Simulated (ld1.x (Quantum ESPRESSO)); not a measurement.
hydrogen (H) PAW: all-electron and pseudo phase curves

* Element: H
* Generator: ld1.x (Quantum ESPRESSO) 7.5
* Type: PAW
* Functional: PBEsol
* Relativity: scalar-relativistic
* Frozen core: none
* Valence charge: 1
* Reference configuration: 1s1
* Partial waves: 1s (bound): rcut 0.85, rcutus 1.10 bohr; 1s channel at 4.2 Ry: rcut 0.85, rcutus 1.10 bohr; 2p channel at 0.05 Ry: rcut 0.70, rcutus 0.95 bohr; 2p channel at 0.7 Ry: rcut 0.70, rcutus 0.95 bohr
* Local potential: all-electron potential smoothed inside 0.90 bohr (lloc = -1)
* Core correction: none
* Augmentation charge: BESSEL, radius 0.60 bohr

The phase is arctan(r·u′/u) with u = r·R(r), unwrapped; energies in Ry, scanned from -2 to 5 Ry. A pole is an energy at which the radial function vanishes at the test radius. The pseudo phase is shifted by a multiple of π to meet the all-electron one at the reference energy, and phase errors are pseudo minus all-electron; the curves can meet again beyond the range given. Levels narrower than the energy grid can be missing from the lists of poles.

| channel | radius (bohr) | reference energy (Ry) | poles, all-electron | poles, pseudo | unbroken range about the reference energy with phases within 0.05 rad | phase error 1 Ry above the reference energy (rad) |
| --- | --- | --- | --- | --- | --- | --- |
| s | 1.20 | -0.47 | 3.20 | 3.20 | the whole range | +0.000 |
| p | 1.20 | 0.05 | none | none | the whole range | +0.000 |

Phases in the p channel:

```tsv
E (Ry)	all-electron	pseudo
-2.00	1.136	1.136
-1.52	1.110	1.110
-1.04	1.080	1.080
-0.56	1.044	1.044
-0.08	1.001	1.001
0.40	0.949	0.949
0.88	0.884	0.884
1.36	0.802	0.802
1.84	0.697	0.697
2.32	0.560	0.560
2.80	0.381	0.381
3.28	0.155	0.155
3.76	-0.108	-0.108
4.24	-0.379	-0.380
4.72	-0.622	-0.623
```

Time and hardware: the calculation behind this took 0.34 s of wall time on one thread (processor not recorded).
